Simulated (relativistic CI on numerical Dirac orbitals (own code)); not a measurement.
**Electric-dipole transitions in Sg⁹⁹⁺**

Method of calculation: Dirac-Coulomb-Breit CI, KLI orbitals optimised for each configuration, QED by a radiative potential, unscaled Slater integrals (own radial code, finite nucleus).

Configurations in the expansion (outside the closed core 1s2): 2s²2p³, 2s2p⁴, 2p⁵, 2s²2p²3s, 2s²2p²3p, 2s²2p²3d, 2p⁴3s, 2p⁴3p, 2s2p³3s, 2p⁴3d, 2s2p³3p, 2s²2p²4s, 2s2p³3d, 2s²2p²4p, 2s²2p²4d, 2s²2p²4f. Levels of other configurations are missing.

| λ vac (nm) | Lower | Upper | A (s⁻¹) | E lower (10³ cm⁻¹) | E upper (10³ cm⁻¹) |
| --- | --- | --- | --- | --- | --- |
| 0.04359 | 2s²2p³ ²P°3/2 [1] | 2s²2p²3d ²P1/2 [57] | 9.05e+15 | 0 | 229430 |
| 0.04361 | 2s²2p³ ²P°3/2 [1] | 2s²2p²3d ²D3/2 [56] | 8.04e+15 | 0 | 229281 |
| 0.04362 | 2s²2p³ ²P°3/2 [1] | 2s²2p²3d ²D5/2 [55] | 9.71e+15 | 0 | 229236 |
| 0.04522 | 2s²2p³ ²D°5/2 [3] | 2s²2p²4d ²F7/2 [149] | 3.43e+15 | 66285 | 287437 |
| 0.04692 | 2s²2p³ ²D°5/2 [3] | 2s2p³3p ²F7/2 [109] | 2.78e+15 | 66285 | 279409 |
| 0.04699 | 2s²2p³ ²P°3/2 [1] | 2s2p³3p ²D5/2 [35] | 2.85e+15 | 0 | 212824 |
| 0.05964 | 2s2p⁴ ⁴P5/2 [5] | 2s2p³3d ²F°7/2 [85] | 1.87e+15 | 71196 | 238869 |
| 0.05982 | 2s²2p³ ⁴S°3/2 [2] | 2s²2p²3d ²D5/2 [66] | 7.44e+15 | 66163 | 233345 |
| 0.05983 | 2s²2p³ ²D°5/2 [3] | 2s²2p²3d ²F7/2 [67] | 1.06e+16 | 66285 | 233414 |
| 0.05986 | 2s²2p³ ⁴S°3/2 [2] | 2s²2p²3d ²F5/2 [65] | 1.98e+15 | 66163 | 233211 |
| 0.05987 | 2s²2p³ ⁴S°3/2 [2] | 2s²2p²3d ²P3/2 [64] | 4.24e+15 | 66163 | 233193 |
| 0.05991 | 2s²2p³ ²D°5/2 [3] | 2s²2p²3d ²F5/2 [65] | 3.21e+15 | 66285 | 233211 |
| 0.06001 | 2s2p⁴ ⁴P5/2 [5] | 2s2p³3d ⁴D°7/2 [82] | 8.89e+15 | 71196 | 237822 |
| 0.06003 | 2s2p⁴ ⁴P5/2 [5] | 2s2p³3d ²D°5/2 [81] | 5.00e+15 | 71196 | 237783 |
| 0.06004 | 2s²2p³ ²P°3/2 [1] | 2s²2p²3d ²D5/2 [18] | 6.61e+15 | 0 | 166569 |
| 0.06008 | 2s²2p³ ²P°1/2 [4] | 2s²2p²3d ²D3/2 [70] | 6.46e+15 | 67118 | 233576 |
| 0.06009 | 2s2p⁴ ²S1/2 [6] | 2s2p³3d ²P°3/2 [87] | 4.43e+15 | 72694 | 239110 |
| 0.06012 | 2s2p⁴ ²P3/2 [7] | 2s2p³3d ²D°5/2 [86] | 9.33e+15 | 72715 | 239055 |
| 0.13689 | 2s²2p³ ²D°5/2 [3] | 2s2p⁴ ²D3/2 [11] | 7.81e+14 | 66285 | 139337 |
| 0.13752 | 2s²2p³ ²P°3/2 [1] | 2s2p⁴ ²P3/2 [7] | 9.61e+14 | 0 | 72715 |
| 0.13851 | 2s2p⁴ ²P3/2 [7] | 2p⁵ ²P°3/2 [15] | 9.43e+14 | 72715 | 144912 |
| 0.13898 | 2s²2p³ ²D°5/2 [3] | 2s2p⁴ ²D5/2 [10] | 4.42e+14 | 66285 | 138238 |
| 0.16861 | 2s²2p²3p ²P°3/2 [16] | 2s²2p²4d ²D5/2 [41] | 6.88e+14 | 161315 | 220622 |
| 0.17086 | 2s²2p²3d ²G7/2 [53] | 2s²2p²4f ²H°9/2 [156] | 1.38e+15 | 229074 | 287601 |
| 0.17119 | 2s²2p²3d ²D3/2 [17] | 2s²2p²4f ²F°5/2 [42] | 1.37e+15 | 162375 | 220789 |
| 0.18084 | 2s²2p²3d ²G9/2 [63] | 2s²2p²4f ²H°11/2 [164] | 1.38e+15 | 233098 | 288396 |
| 0.18090 | 2s²2p²3d ⁴D7/2 [62] | 2s²2p²4f ⁴G°9/2 [161] | 1.18e+15 | 233023 | 288301 |
| 0.18175 | 2s²2p²3d ²D5/2 [18] | 2s²2p²4f ²F°7/2 [43] | 1.37e+15 | 166569 | 221591 |
| 0.18190 | 2s²2p²3d ²F7/2 [67] | 2s²2p²4f ²G°9/2 [163] | 1.04e+15 | 233414 | 288390 |
| 0.47642 | 2s²2p²3s ²D5/2 [21] | 2s²2p²3p ²F°7/2 [47] | 7.45e+13 | 206784 | 227774 |

Terms are leading LS components. Brackets give the number of a level in order of energy, since labels repeat. The list gives strong lines, with weight on those to low levels, without lines whose two gauges differ by over a factor of 2.5, among the lowest 167 of 359 levels, so that lines to higher ones, which can be the strongest, are missing. Levels whose partners in the same complex of configurations lie outside the list can be far off, and so can their lines. Rates are taken at the computed energies, electric ones in the length gauge.

At this charge energies of transitions that change n are usually good to better than 1 %, and those within a shell (Δn = 0) to a few per cent.

From the table, what is the radiative lifetime of 2s²2p²3d ²F5/2?

The listed rates from this level add up to about 5.19e+15 s⁻¹, 100 % of its decay; with all channels τ = 1.92e-16 s.

LS names give the leading component of a level, which can be under half, so a name can repeat, a term be missing and a line seem to break the LS rules.

The run behind this took 0.78 s of wall time on one thread (processor not recorded).
